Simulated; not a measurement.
Reactions of CHAlClN, SMILES `N#[C][AlH][Cl]`.

Program: an electronic-structure code. Geometries: PBE0-D4/def2-TZVP. ΔE: electronic, gas phase. CCSD(T)/CBS adds triple-zeta CCSD(T) − MP2 to the extrapolated MP2 energy (def2 sets, frozen cores). This one scheme is used for every species. Double bonds are as drawn, so ΔE can hold a change between cis and trans. One conformer a species, not always the lowest.

```json
{"reaction": "`N#[C][AlH][Cl]` + H₂O → `N#[C][AlH][OH]` + HCl", "CCSD(T)/CBS(def2) (kJ/mol)": "24"}
{"reaction": "`N#[C][AlH][Cl]` + CH₃NH₂ → `C[NH][AlH][Cl]` + `C#N`", "CCSD(T)/CBS(def2) (kJ/mol)": "-34"}
{"reaction": "`N#[C][AlH][Cl]` + `N=C=O` → `O=C=[N][AlH][Cl]` + `C#N`", "CCSD(T)/CBS(def2) (kJ/mol)": "-81"}
{"reaction": "`N#[C][AlH][Cl]` + NH₃ → `[NH2][AlH][Cl]` + `C#N`", "CCSD(T)/CBS(def2) (kJ/mol)": "?"}
{"reaction": "`N#[C][AlH][Cl]` + `O=CO` → `N#COC=O` + `[AlH2][Cl]`", "CCSD(T)/CBS(def2) (kJ/mol)": "?"}
{"reaction": "`N#[C][AlH][Cl]` + `CN[SiH](C)S` → `C[NH][AlH][Cl]` + `C[SiH](S)C#N`", "CCSD(T)/CBS(def2) (kJ/mol)": "-20"}
{"reaction": "`N#[C][AlH][Cl]` + `C=CCO[SiH3]` → `[SiH3]O[CH2][AlH][Cl]` + `C=CC#N`", "CCSD(T)/CBS(def2) (kJ/mol)": "55"}
{"reaction": "`N#[C][AlH][Cl]` + `B/C=C(/O)F` → `N#[C][AlH][OH]` + `B/C=C(\\F)Cl`", "CCSD(T)/CBS(def2) (kJ/mol)": "?"}
{"reaction": "`N#[C][AlH][Cl]` + `OBS` → `SB[O][AlH][Cl]` + `C#N`", "CCSD(T)/CBS(def2) (kJ/mol)": "-81"}
{"reaction": "`N#[C][AlH][Cl]` + `OCF` → `N#COCF` + `[AlH2][Cl]`", "CCSD(T)/CBS(def2) (kJ/mol)": "170"}
```

Task: Fill in the missing values. (Estimate.)

Result: Computed: `N#[C][AlH][Cl]` + NH₃ → `[NH2][AlH][Cl]` + `C#N`: -32.6 kJ/mol; `N#[C][AlH][Cl]` + `O=CO` → `N#COC=O` + `[AlH2][Cl]`: +195.8 kJ/mol; `N#[C][AlH][Cl]` + `B/C=C(/O)F` → `N#[C][AlH][OH]` + `B/C=C(\F)Cl`: +53.7 kJ/mol.

Largest T1 diagnostic: 0.018, for `N=C=O`.

Wall times of runs on species here (2 to 14 atoms): PBE0-D4/def2-TZVP relaxation (25 runs), 0.65 s to 2.1 min each; PBE0-D4/def2-TZVP vibrational analysis (22 runs), 0.8 s to 5.3 min each. They ran on 2 to 4 threads of various AMD EPYC, Arm Neoverse and Intel Xeon processors (where recorded). Some hosts were shared, and the program was a development build.
